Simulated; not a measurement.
Calculated with an electronic-structure code (gas phase, PBE0-D4/def2-TZVP geometries, no zero-point term in ΔE). CBS: MP2 limit from def2 TZ/QZ plus the TZ coupled-cluster correction, frozen cores. This one scheme is used for every species. DFT in def2-TZVPP. One conformer a species, not always the lowest. Close contacts that the SMILES don't draw, and that count in the energies: S···B 2.08 Å in `B[Si](C)(C)S`.

Reaction (silylene formation by 1,1-elimination): `B[Si](C)(C)S` → `BC` + `C[Si]S`

(1) Is it downhill or uphill in electronic energy at CCSD(T)/CBS, and by how much? (Estimate.)

(2) What do these levels give: ωB97M-V, PBE, PBE0, BHLYP, MP2/def2-TZVPP, SCS-MP2/def2-QZVPP? (Best estimate.)

Largest T1 diagnostic among the species: 0.014.

## Answers

(1) The program gave: Uphill: ΔE = +163.6 kJ/mol.

(2) The calculation gave: ωB97M-V 160.6, PBE 171.7, PBE0 176.1, BHLYP 134.9, MP2/def2-TZVPP 180.5, SCS-MP2/def2-QZVPP 160.5 kJ/mol.

From PBE to PBE0 (25 % exact exchange), in def2-TZVPP and without D4, ΔE moves by +4.4 kJ/mol. At CCSD(T), def2-SVP lies −14.3 kJ/mol from the extrapolated value and def2-TZVPP −2.5 kJ/mol.

Wall-clock times of runs on species here (7 to 14 atoms): CCSD(T)/def2-SVP single point (3 runs), 0.81 to 9.5 s each; PBE0-D4/def2-TZVP vibrational analysis (3 runs), 38 s to 4.5 min each. They ran on 2 to 4 threads of Arm Neoverse V1 (where recorded). Some hosts were shared with other jobs. The program was a development build.
